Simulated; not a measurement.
Results of a calculation; reference values are marked as such.
Species: W II. Configuration: [Xe] 4f14 5d4 6s1.

Level of theory: Dirac Kohn-Sham, BP86, spin-unpolarised, spherical densities, finite nucleus; open shells fill j = l - 1/2 first; Fermi nuclear charge, rms radius 5.3658 fm (a radial shooting solver on a logarithmic mesh with Libxc functionals).

Energy parts (hartree):
total: -16165.0672
kinetic: 18203.9307
electron-nucleus: -40350.0909
Hartree: 6307.9901
exchange-correlation: -326.8970

Orbitals (lengths in bohr, moments of r in powers of bohr; r(max) is where P^2 peaks):
| orbital | occ. | eigenvalue (hartree) | r(max) | small-component weight |
|---|---|---|---|---|
| 1s1/2 | 2 | -2549.949 | 0.01146 | 7.79e-02 |
| 2s1/2 | 2 | -440.0411 | 0.06587 | 1.76e-02 |
| 2p1/2 | 2 | -420.9218 | 0.04896 | 1.77e-02 |
| 2p3/2 | 4 | -371.1935 | 0.05579 | 1.60e-02 |
| 3s1/2 | 2 | -101.5402 | 0.1855 | 5.81e-03 |
| 3p1/2 | 2 | -92.99857 | 0.1737 | 5.75e-03 |
| 3p3/2 | 4 | -82.24662 | 0.1877 | 5.26e-03 |
| 3d3/2 | 4 | -67.82115 | 0.1471 | 5.14e-03 |
| 3d5/2 | 6 | -65.48317 | 0.1509 | 5.01e-03 |
| 4s1/2 | 2 | -21.14962 | 0.4211 | 1.91e-03 |
| 4p1/2 | 2 | -17.60292 | 0.4208 | 1.82e-03 |
| 4p3/2 | 4 | -15.11086 | 0.4503 | 1.63e-03 |
| 4d3/2 | 4 | -9.27654 | 0.4471 | 1.44e-03 |
| 4d5/2 | 6 | -8.81741 | 0.4564 | 1.39e-03 |
| 5s1/2 | 2 | -3.16041 | 0.9635 | 4.26e-04 |
| 5p1/2 | 2 | -2.11160 | 1.034 | 3.49e-04 |
| 5p3/2 | 4 | -1.75179 | 1.118 | 2.97e-04 |
| 4f5/2 | 6 | -1.52286 | 0.4261 | 9.82e-04 |
| 4f7/2 | 8 | -1.44063 | 0.4311 | 9.59e-04 |
| 6s1/2 | 1 | -0.45009 | 2.577 | 5.66e-05 |
| 5d3/2 | 4 | -0.44361 | 1.468 | 1.32e-04 |
| 5d5/2 | 0 | -0.41559 | 1.516 | 1.23e-04 |
| 6p1/2 | 0 | -0.27324 | 3.148 | 3.61e-05 |
| 6p3/2 | 0 | -0.24347 | 3.419 | 3.15e-05 |

The highest occupied level is 5d3/2 at -12.071 eV. The electron density at the nucleus is 1.425e+06 e/bohr^3. The density falls to 0.001 e/bohr^3 at r = 4.30 bohr. Summed over all electrons, <r^2> = 53.47 bohr^2, which gives a Langevin (diamagnetic) susceptibility term of -42.3 x 10^-6 cm^3/mol.

The run behind this took 0.19 s of wall time on one thread (processor not recorded).
